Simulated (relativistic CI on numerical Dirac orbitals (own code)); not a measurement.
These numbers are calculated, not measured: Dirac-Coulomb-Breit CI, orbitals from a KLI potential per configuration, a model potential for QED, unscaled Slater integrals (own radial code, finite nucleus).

The strongest absorption lines from the ground level of an ion, among the configurations computed and to levels below about 4500 eV (vacuum wavelength in Å, gf): 2.8710 (0.64), 2.8996 (0.73), 2.9190 (1.4), 2.9840 (0.81), 3.1771 (0.81), 3.1874 (0.52), 13.955 (1.5), 14.603 (0.51).

Which ion is it?
A. Md75+
B. Nh87+
C. Md77+
D. Bh81+

A. Md75+ has 26 electrons and the ground level 3s2 3p6 3d8 3F_4; the strongest line goes to 3s2 3p5 3d9 3D°_3. The pattern of lines fixes the number of electrons, and along that sequence the line energies rise steadily with the charge (about as its square where n changes within one kind of shell, about linearly where n is kept but much faster in heavy ions where fine structure, which grows about as Z⁴, sets the gap, and irregularly where shells cross), which fixes Z. Configurations outside the model, such as inner-shell arrays, can give stronger lines. At this charge energies of transitions that change n are usually good to better than 1 %, and those within a shell (Δn = 0) to a few per cent.

LS names give the leading component of a level, which can be under half, so a name can repeat, a term be missing and a line seem to break the LS rules.

Time and hardware: the calculation behind this took 0.73 s of wall time on one thread (processor not recorded).
